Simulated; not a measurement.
The same path of FH + H4Sn (7 atoms, charge 0, multiplicity 1) was run twice with different band settings. Lost on the way: Sn1–H2, F6–H7. Made: Sn1–F6, H2–H7.

Computed with RKS BLYP-D4/def2-SVP.

Relaxed end points:

```xyz
7
Properties=species:S:1:pos:R:3
Sn 0.199 0.000 -0.125
H 0.086 0.000 1.620
H 1.889 0.000 -0.508
H -0.548 1.428 -0.737
H -0.548 -1.428 -0.737
F -2.529 0.000 1.494
H -1.689 0.000 1.923
```

```xyz
7
Properties=species:S:1:pos:R:3
Sn -0.202 0.000 -0.834
H -0.757 0.000 3.672
H 1.391 0.000 -0.158
H -0.586 1.448 -1.700
H -0.586 -1.448 -1.700
F -1.433 0.000 0.717
H -0.969 0.000 2.932
```

Common settings: movable images 5; climbing image yes; optimiser quadratic models (default); start path through a guess of the saddle point; force threshold 0.05 eV/Å; iteration limit 60; end points relaxed.

| run | spring |
| --- | --- |
| 1 | 5.0 eV/Å² |
| 2 | 50.0 eV/Å² |

(1) What does each run give, and how far can it be trusted?

Results:

(1) Run 1: converged after 11 iterations, highest image 0.953 eV above the first end. A vibrational analysis at the climbing image gives 2 clearly imaginary modes (957i, 132i cm⁻¹): a point of higher order. A lower path may pass nearby, or the ends, which weren't checked, may share the extra mode.
Run 2: converged after 12 iterations, highest image 0.953 eV above the first end. Another band between the same ends (5 images) ends at a top of the same energy, where a vibrational analysis finds 2 clearly imaginary modes.
The orbitals stay closed-shell, which can raise the energy where a bond breaks towards radicals; this wasn't checked here.

Wall times: BLYP-D4/def2-SVP relaxation (2 runs, 7 atoms), 11 to 28 s each; BLYP-D4/def2-SVP vibrational analysis, 42 s; BLYP-D4/def2-SVP path search (2 runs, 7 atoms), 93 s to 1.7 min each. They ran on one thread of Arm Neoverse V1. Launch command: `dft run input.yaml --threads 1 --pin off --max-ram 2048MiB --backend cpu --events-out ev --progress --plain --runs-dir out`. The times give a sense of scale, and aren't a controlled comparison. The hosts were shared, so the times are rough. The program was a development build.
